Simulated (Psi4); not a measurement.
CF3, charge -1, singlet, geometry from GFN2-xTB (a gas-phase anion, which may not be bound at this level), with bond 4-1 at 1.6 times its length. Base run: TPSS/def2-TZVP in Psi4.

The Psi4 input:
```
memory 2 GB

molecule {
-1 1
C     0.01018319   -0.00657116    0.53245374
F    -0.01807559    1.27792011   -0.10226750
F     1.11097537   -0.62281319   -0.14731810
F    -1.76561164   -1.03721913   -0.48808594
}

set {
  basis def2-tzvp
}

energy('tpss')
print_variables()
```

Each row names what was changed in the base input (with any setting that the change needs).

| change | ΔE vs base (mEh) | SCF cycles | grid points | basis functions |
|---|---|---|---|---|
| base | 0.000 | 10 | 88476 | 124 |
| scf_type = disk_df | 0.000 | 10 | 88476 | 124 |
| d_convergence = 1e-8 | 0.000 | 12 | 88476 | 124 |
| basis_guess = true | 0.000 | 7 | 88476 | 124 |
| dft_pruning_scheme = robust | 0.000 | 10 | 61544 | 124 |
| scf_initial_accelerator = ediis | 0.000 | 10 | 88476 | 124 |
| dft_spherical_points = 974 | -0.005 | 10 | 285148 | 124 |
| dft_pruning_scheme = treutler | 0.009 | 10 | 49928 | 124 |
| diis_max_vecs = 3 | 0.000 | 20 | 88476 | 124 |
| cholesky_tolerance = 1e-3 (with scf_type cd) | -0.487 | 10 | 88476 | 124 |
| scf_initial_accelerator = none | 0.000 | 10 | 88476 | 124 |
| dft_radial_points = 99 | 0.000 | 10 | 116666 | 124 |
| scf_type = dfdirj+cosx | 0.000 | 11 | 88476 | 124 |

A gas-phase anion may not be bound at this level; its values then depend on the basis.
